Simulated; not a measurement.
Cl$_{4}$Ta, doublet, at a GFN2-xTB geometry of the parent state (such geometries of metal compounds can be far from the true shape) (the multiplicity is a formal guess) (core potentials on Ta); BLYP/def2-SVP run with an electronic-structure code.

Input for the program:
Input:
```yaml
crystal:
  periodic: [false, false, false]
  atoms:
    - {symbol: Ta, position_ang: [-0.00000000, 0.00000000, 0.00000000]}
    - {symbol: Cl, position_ang: [1.75171890, -0.59119335, -1.16605346]}
    - {symbol: Cl, position_ang: [0.61179865, 0.47525456, 2.04390432]}
    - {symbol: Cl, position_ang: [-0.92257270, 1.75917217, -0.91207579]}
    - {symbol: Cl, position_ang: [-1.44094485, -1.64323338, 0.03422494]}
basis:
  gaussian:
    orbitals: def2-SVP
hamiltonian:
  xc: blyp
magnetization: {spin_polarized: false, initial_magnetization: 1}
```

Output, abridged:

```
Functional definition: BLYP
1084 factors; their error is unknown
mean field evaluation 1: about -51630.2467 eV, gradient 2.0e1 eV
mean field evaluation 2: about -51629.3979 eV, gradient 2.6e1 eV
mean field evaluation 4: about -51631.2093 eV, gradient 4.0e0 eV
mean field evaluation 8: about -51631.2160 eV, gradient 3.6e0 eV
mean field evaluation 16: about -51631.2002 eV, gradient 1.5e0 eV
mean field evaluation 32: about -51631.2065 eV, gradient 9.0e-5 eV
mean field evaluation 64: about -51522.7739 eV, gradient 8.0e2 eV
mean field evaluation 96: about -51630.0837 eV, gradient 1.4e-1 eV
mean field evaluation 128: about -51630.0841 eV, gradient 4.8e-4 eV
mean field evaluation 160: about -51630.1789 eV, gradient 7.4e-1 eV
mean field evaluation 192: about -51631.2065 eV, gradient 2.1e-6 eV
mean field evaluation 224: about -51629.2457 eV, gradient 1.9e1 eV
mean field -51631.20654533 eV, -1897.4118436521 hartree, gradient 3.5e-6 eV, S^2 0.750000; 17 other end points of the search recorded, 0 dependent functions left out
reference -51631.20692891 eV, -1897.4118577483 hartree; 41, 40 occupied and 63, 64 virtual orbitals, 1084 factors
Total energy: -51631.20692891 eV, -1897.4118577483 hartree
```
